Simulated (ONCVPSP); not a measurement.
## Building the ONCV potential for palladium (Pd) (PBE, fully relativistic).

```
Element                 : palladium (Pd)
Generator               : ONCVPSP 4.0.1
Type                    : optimised norm-conserving Vanderbilt (ONCV)
Functional              : PBE
Relativity              : fully relativistic
Frozen core             : [Ar] 3d10
Valence charge          : 18
Reference configuration : 4s2 4p6 4d9 5s1
Partial waves           : 4s+5s: rc 1.50 bohr, ncon 3, nbas 6, qcut 7.6 1/bohr, 2 projectors; 4p: rc 1.40 bohr, ncon 3, nbas 6, qcut 9 1/bohr, 2 projectors, debl 1.1 Ha; 4d: rc 1.50 bohr, ncon 4, nbas 9, qcut 10.1 1/bohr, 1 projector; f scattering state at 0.43 Ha: rc 1.30 bohr, ncon 3, nbas 7, qcut 9.4 1/bohr, 2 projectors, debl 0.4 Ha
Local potential         : polynomial inside 1.20 bohr (lpopt 4, dvloc0 -1 Ha)
Core correction         : none
```

Open shells are filled in proportion to 2j + 1.

In the p channel the program set the typed energies aside and used -1.950, 0.250 Ha (j = l + 1/2; the other j can differ).

All-electron outer shells of the reference configuration (PBE, scalar-relativistic, ld1.x):

```tsv
shell	level (eV)	outermost node (bohr)	outermost maximum (bohr)
3d	-329.06	–	0.28
4s	-88.72	0.45	0.85
4p	-54.47	0.46	0.91
4d	-6.69	0.45	1.09
5s	-4.35	1.15	2.58
```

Does the generator finish with these settings?

Yes, a potential is produced and its reference levels are reproduced.

Estimate the cutoffs (Ha) at which the residual kinetic energy of the hardest occupied pseudo-wave falls to 1 and 0.1 mHa per electron.

32 Ha and 38 Ha.

Does the potential have ghost states?

No bound ghost flagged; no localised positive-energy state flagged.

Which valence shell sets the plane-wave cutoff?

4d: 32 Ha for 1 mHa per electron, against 21 Ha for 4s.

Tests: 4s2 4p6 4d10 5s0; 4s2 4p6 4d9 5s0; 4s2 4p6 4d8 5s0; 4s2 4p5 4d10 5s0. Which has the largest error in its energy relative to the reference configuration, and how large is it?

4s2 4p5 4d10 5s0, with -29 meV (all-electron minus pseudo) on +55.77 eV.

Timing: the ONCVPSP run behind this took 5.2 s (wall time) on one thread (processor not recorded).
